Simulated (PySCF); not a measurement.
A side-by-side comparison of computed properties.

First species: C6H15PS.
Numbering: `[CH3:1][CH:2]([CH3:3])[CH2:4][P:5]([CH3:6])([CH3:7])=[S:8]` (hydrogens: H9, H10, H11 on C1; H12 on C2; H13, H14, H15 on C3; H16, H17 on C4; H18, H19, H20 on C6; H21, H22, H23 on C7)

Second species: C6H15PS.
Geometry (GFN2-xTB, Å), atoms numbered from 1 in this order:
```xyz
23
C6H15PS angstrom
C      2.564   -0.771   -0.944
C      1.419    0.172   -0.586
C      1.812    1.144    0.518
P     -0.024   -0.895   -0.109
S     -0.582   -2.174   -1.442
C     -1.380    0.195    0.549
C     -1.943    1.024   -0.597
C     -2.434   -0.724    1.155
H      2.248   -1.475   -1.712
H      3.421   -0.212   -1.316
H      2.875   -1.339   -0.067
H      1.114    0.719   -1.488
H      2.737    1.652    0.250
H      1.978    0.611    1.454
H      1.045    1.899    0.677
H      0.458   -1.450    1.089
H     -0.963    0.842    1.327
H     -2.262    0.364   -1.404
H     -2.803    1.602   -0.264
H     -1.195    1.713   -0.990
H     -2.005   -1.325    1.958
H     -3.262   -0.145    1.559
H     -2.822   -1.399    0.392
```

Levels: PBE0/pcSseg-1 for dipole moment, HOMO energy, LUMO energy and HOMO–LUMO gap; GFN2-xTB for rotational constant A and rotational constant C. Geometries: GFN2-xTB. Each species is one conformer at its optimised geometry, gas phase, non-relativistic unless stated. Electronic properties by PySCF.

The conformers computed, where there is a choice (atom-mapped SMILES and torsion angles):
- `[CH3:1][CH:2]([CH3:3])[CH2:4][P:5]([CH3:6])([CH3:7])=[S:8]`: C1–C2–C4–P5 -65°, C2–C4–P5–C6 -155°
- `[CH3:1][CH:2]([CH3:3])[PH:4](=[S:5])[CH:6]([CH3:7])[CH3:8]`: C1–C2–P4–S5 -56°, C2–P4–C6–C7 69°

(1) Which of the two has the higher HOMO–LUMO gap, and by how much?

(2) Which of the two has the higher rotational constant A, and by how much?

(3) Which of the two has the higher dipole moment, and by how much?

(4) Which of the two has the higher LUMO energy, and by how much?

(5) Which of the two has the higher HOMO energy, and by how much?

(6) Which has the higher rotational constant C?

## Answers

(1) The first: 7.21 eV against 7.12 eV, a difference of 0.09 eV.

(2) The first: 1.891 GHz against 1.669 GHz, a difference of 0.222 GHz.

(3) The second: 4.55 D against 4.49 D, a difference of 0.06 D.

(4) The first: 0.89 eV against 0.69 eV, a difference of 0.20 eV.

(5) The first: -6.32 eV against -6.43 eV, a difference of 0.11 eV.

(6) The first: 0.848 GHz against 0.817 GHz, a difference of 0.031 GHz.

On the first: A dipole of 4.49 D is allowed in C1, and pure rotational transitions are dipole-allowed. The dipole equals about 15.0 × 10⁻³⁰ C·m (1 D = 3.33564 × 10⁻³⁰ C·m).

On the second: The dipole equals about 15.2 × 10⁻³⁰ C·m (1 D = 3.33564 × 10⁻³⁰ C·m).

Timing: of two timed runs behind this (PBE0/pcSseg-1 NMR shielding; inputs of 23 atoms), the shorter took 46 s of wall time and the longer 48 s, on one thread of Arm Neoverse V1 or Arm Neoverse V2. The hosts were shared, so the times are rough.
